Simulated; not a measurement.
Reactions of C2H8OSi, SMILES `CO[SiH2]C`.

Gas-phase electronic energies from the program, PBE0-D4/def2-TZVP geometries. CBS: MP2 limit from def2 TZ/QZ plus the TZ coupled-cluster correction, frozen cores. This one scheme is used for every species. DFT in def2-TZVPP. For Ge outer-core shells are correlated without core-valence functions, which leaves a few kJ/mol of doubt a bond. Scalar relativity is left out up to krypton. One conformer a species, not always the lowest.

| reaction | PBE0-D4 (eV) | CCSD(T)/CBS(def2) (eV) |
| --- | --- | --- |
| `CO[SiH2]C` + `N[SiH2]B(O)Cl` → `C[SiH2]B(O)Cl` + `CO[SiH2]N` | -0.20 | -0.19 |
| `CO[SiH2]C` + `[CH3][GeH3]` → `C[SiH2][CH2][GeH3]` + CH₃OH | 0.86 | 0.91 |
| `CO[SiH2]C` + silanol → `CO[SiH2]O[SiH3]` + CH₄ | -1.30 | -1.39 |
| `CO[SiH2]C` → dimethyl ether + `[SiH2]` | 4.27 | 4.25 |
| `CO[SiH2]C` + `FB(Cl)OC(F)(F)F` → `C[SiH2]OC(F)(F)F` + `COB(F)Cl` | -0.41 | -0.41 |
| `CO[SiH2]C` + `[SH][AlH][SH]` → `CO[SiH](C)S` + `[AlH2][SH]` | 0.41 | 0.43 |
| `CO[SiH2]C` + `N=CF` → `C[SiH2]/N=C/F` + CH₃OH | 0.35 | 0.40 |
| `CO[SiH2]C` → `CO[Si]C` + H₂ | 2.15 | 2.08 |
| `CO[SiH2]C` + `F[SiH](Cl)[S][GeH3]` → `CO[SiH2][S][GeH3]` + `C[SiH](F)Cl` | -0.12 | -0.12 |
| `CO[SiH2]C` + `CNCN` → `CNCNC` + `C[SiH2]O` | -0.23 | -0.24 |

Largest T1 diagnostic: 0.014, for `[SiH2]`.

Wall times of runs on species here: PBE0-D4/def2-TZVP vibrational analysis (20 runs), 0.15 s to 3.3 min each. They ran on 2 to 4 threads of various AMD EPYC, Arm Neoverse and Intel Xeon processors (where recorded), plus one NVIDIA H100 GPU for one of the runs. Some shared hosts and GPUs; development build.
